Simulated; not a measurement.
Values are calculated unless marked as measured or tabulated.
Np, 93 electrons, occupied as [Rn] 5f4 6d1 7s2. Code: a radial shooting solver on a logarithmic mesh with Libxc functionals. Model: Dirac Kohn-Sham, BLYP, spin-unpolarised, spherical densities, point nucleus; open shells are shared between the two j in proportion to 2j + 1.

Radial electron density D(r) = 4 pi r^2 rho(r):

| r (bohr) | D(r) (e/bohr) |
|---|---|
| 0.0005377 | 10.86 |
| 0.0007405 | 16.72 |
| 0.00102 | 25.37 |
| 0.001404 | 37.74 |
| 0.001934 | 54.64 |
| 0.002663 | 76.22 |
| 0.003668 | 101.1 |
| 0.005051 | 125.1 |
| 0.007011 | 142.0 |
| 0.009656 | 144.3 |
| 0.0133 | 134.1 |
| 0.01831 | 127.0 |
| 0.02522 | 143.1 |
| 0.03473 | 173.6 |
| 0.04782 | 175.8 |
| 0.06586 | 148.8 |
| 0.0907 | 158.4 |
| 0.1249 | 173.1 |
| 0.172 | 123.0 |
| 0.2369 | 116.0 |
| 0.3262 | 119.1 |
| 0.4492 | 62.25 |
| 0.6186 | 41.09 |
| 0.852 | 29.90 |
| 1.183 | 15.64 |
| 1.629 | 9.091 |
| 2.243 | 3.969 |
| 3.089 | 1.581 |
| 4.254 | 0.7477 |
| 5.858 | 0.2373 |
| 8.067 | 0.03451 |
| 11.11 | 0.001974 |

D(r) has 4 maxima, at r = 0.00863, 0.0414, 0.116, 0.287 bohr, and minima at 0.0177, 0.0731, 0.205 bohr, inside which lie 2.07, 10.89, 30.17 electrons.

Timing: the calculation behind this took 0.23 s on one thread (processor not recorded).
